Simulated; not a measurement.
Species: the curium ion Cm+. Configuration: [Rn] 5f7 7s2.

Calculated with a radial shooting solver on a logarithmic mesh with Libxc functionals: scalar-relativistic Kohn-Sham, PBE, spin-unpolarised, spherical densities, point nucleus.

Energy parts (Ry):
total: -62450.9336
kinetic: 75031.6244
electron-nucleus: -159472.7737
Hartree: 23009.7545
exchange-correlation: -1019.5389

Orbitals (lengths in bohr, moments of r in powers of bohr; r(max) is where P^2 peaks):
| orbital | occ. | eigenvalue (Ry) | r(max) | <r^4> | <r^2> |
|---|---|---|---|---|---|
| 1s | 2 | -9480.861 | 0.007486 | 1.547e-07 | 0.0002308 |
| 2s | 2 | -1802.765 | 0.04511 | 0.00002075 | 0.003430 |
| 2p | 6 | -1472.346 | 0.03909 | 0.00001985 | 0.003149 |
| 3s | 2 | -462.0082 | 0.1281 | 0.0007306 | 0.02199 |
| 3p | 6 | -371.3046 | 0.1321 | 0.0009045 | 0.02404 |
| 3d | 10 | -298.2356 | 0.1082 | 0.0007025 | 0.02010 |
| 4s | 2 | -121.2799 | 0.2846 | 0.01444 | 0.1006 |
| 4p | 6 | -91.73330 | 0.3065 | 0.02056 | 0.1189 |
| 4d | 10 | -63.94266 | 0.3092 | 0.02549 | 0.1291 |
| 4f | 14 | -35.13686 | 0.2663 | 0.02738 | 0.1250 |
| 5s | 2 | -28.08219 | 0.5847 | 0.2459 | 0.4196 |
| 5p | 6 | -18.76087 | 0.6523 | 0.4115 | 0.5378 |
| 5d | 10 | -9.46872 | 0.7312 | 0.8118 | 0.7346 |
| 6s | 2 | -4.69659 | 1.231 | 5.798 | 2.010 |
| 6p | 6 | -2.47436 | 1.481 | 14.79 | 3.141 |
| 5f | 7 | -1.07115 | 0.9170 | 7.182 | 1.817 |
| 7s | 2 | -0.77263 | 3.072 | 269.0 | 13.50 |

The highest occupied level is 7s at -10.512 eV. Summed over all electrons, <r^2> = 78.37 bohr^2, which gives a Langevin (diamagnetic) susceptibility term of -62.1 x 10^-6 cm^3/mol. For comparison, the ionisation energy in NIST's Atomic Spectra Database is 12.4 eV (semi-empirical). In exact Kohn-Sham theory the highest level is minus the ionisation energy, but local and semilocal functionals leave it too shallow, through self-interaction and a potential that decays too fast; potentials with the right tail come closer. The density falls to 0.001 e/bohr^3 at r = 4.80 bohr.

Beside tabulated values, note that spin-unpolarised runs miss the spin-polarisation part of the exchange energy of open shells, and scalar-relativistic runs lack spin-orbit coupling.

Run time: the calculation behind this needed 0.26 s (wall time) on one thread (processor not recorded).
